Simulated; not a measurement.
Values are calculated unless marked as measured or tabulated.
All-electron atom: a nucleus of charge 93.8 with 93 electrons in [Rn] 5f4 6d1 7s2. Code: a radial shooting solver on a logarithmic mesh with Libxc functionals. Model: Dirac Kohn-Sham, PBE, spin-unpolarised, spherical densities, finite nucleus; open shells fill j = l - 1/2 first; Fermi nuclear charge, rms radius 5.7436 fm.

Normalised radial functions P(r) = r R(r) (large component), r in bohr:

```
   r/bohr * 6p1/2, o 5f7/2, + 6d5/2 (the largest magnitude, 0.955, reaches the edge; | marks zero, & curves that meet)
 0.001184                             &
  0.00139                             &
 0.001618                             &*
 0.001898                             &*
 0.002228                             &*
 0.002614                             &*
 0.003044                             &*
 0.003572                             &*
 0.004191                             &*
 0.004919                             & *
 0.005726                             & *
 0.006719                             & *
 0.007885                             &  *
 0.009254                             &  *
  0.01077                             &  *
  0.01264                             &   *
  0.01484                             &   *
  0.01741                             &    *
  0.02043                             &    *
  0.02378                             o+   *
  0.02791                             o+   *
  0.03275                             o+  *
  0.03844                             o +*
  0.04475                             |o&
  0.05251                            *|o +
  0.06162                          *  | o+
  0.07231                        *    | o +
  0.08418                      *      |  o+
  0.09879                      *      |   +o
   0.1159                       *     |  +   o
    0.136                          *  |+       o
   0.1584                             + *        o
   0.1859                          +  |     *     o
   0.2181                         +   |        *   o
    0.256                        +    |         *  o
    0.298                        +    |     *    o
   0.3497                          +  *      o
   0.4104                     *       +o
   0.4816                *      o     |   +
   0.5651               *o            |      +
   0.6579          o        *         |        +
    0.772     o                      *|       +
    0.906   o                         |   +     *
    1.063   o                        +|                   *
    1.238    o                  +     |                         *
    1.452        o        +           |                          *
    1.704            o+               |                       *
        2           +    o            |                  *
    2.329          +        o         |            *
    2.733            +         o      |       *
    3.207              +          o   |   *
    3.763                 +        o  | *
    4.381                    +       o|*
    5.141                       +    o*
    6.033                         +   &
     7.08                           + &
    8.242                            +&
    9.672                             &
    11.35                             &
```

6p1/2: eigenvalue -40.118 eV, 4 radial nodes at r = 0.0506, 0.150, 0.348, 0.785 bohr, <r> = 1.56 bohr, 90 % of the charge inside 2.24 bohr. 5f7/2 (empty): eigenvalue -12.715 eV, 1 radial node at r = 0.423 bohr, <r> = 1.31 bohr, 90 % of the charge inside 2.10 bohr. 6d5/2 (empty): eigenvalue -7.793 eV, 3 radial nodes at r = 0.153, 0.407, 1.04 bohr, <r> = 2.81 bohr, 90 % of the charge inside 4.30 bohr.

Timing: the calculation behind this took 0.2 s of wall time on one thread (processor not recorded).
